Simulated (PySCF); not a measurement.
## Substituent chemical shifts

Parent skeleton `[CH:1]#[C:2][C:3]([SiH3:4])=[C:5]=[S:6]`; one hydrogen on atom 4 is replaced by X. Hydrogens on one atom are averaged.

PySCF 2.14.0 with density-fitted response routines calculation with shielding tensors at PBE0/pcSseg-1 (GIAO) and coordinates at the GFN2-xTB level; relativity neglected, fast rotation and ring inversion assumed for equivalent nuclei, one conformer, isolated molecule.

δ = σ(ref) − σ, references computed at the same level: $^{13}$C and $^{29}$Si and $^{1}$H against TMS; $^{33}$S vs CS2.

Parent (X = H): C1 93.2, C2 72.5, C3 43.6, Si4 -48.5, C5 249.3, S6 239.6, H(C1) 2.70, H(Si4) 4.54 ppm. Effects are Δδ = δ(X) − δ(H), positive for deshielding.

Four derivatives gave (Δδ, ppm):
| compound | C1 | C2 | C3 | Si4 | C5 | S6 | H(C1) | H(Si4) |
| --- | --- | --- | --- | --- | --- | --- | --- | --- |
| 1 | -0.7 | +0.3 | +1.2 | +29.8 | -3.2 | -16.2 | -0.17 | +0.04 |
| 2 | -2.0 | +1.7 | +2.3 | +40.8 | -0.1 | -2.4 | -0.11 | +0.67 |
| 3 | -1.7 | +0.4 | +2.2 | -9.4 | -1.4 | +1.6 | -0.13 | +0.39 |
| 4 | -1.5 | -0.7 | +0.8 | +16.1 | +3.0 | +10.6 | -0.11 | +0.74 |

**Question.** Their substituents are NH2, NMe2, cBu, propynyl. Which is which?

**Answer.** 1: X = cBu (C#CC(=C=S)[SiH2]C1CCC1); 2: X = NMe2 (C#CC(=C=S)[SiH2]N(C)C); 3: X = propynyl (C#CC(=C=S)[SiH2]C#CC); 4: X = NH2 (C#CC(=C=S)[SiH2]N).

Time and hardware: 5 timed runs behind this (PBE0/pcSseg-1 NMR shielding; inputs of 10 to 20 atoms) took 27 to 75 s of wall time each (median 62 s), on one thread of Arm Neoverse N1 or Arm Neoverse V1. The hosts were shared, so the times are rough.
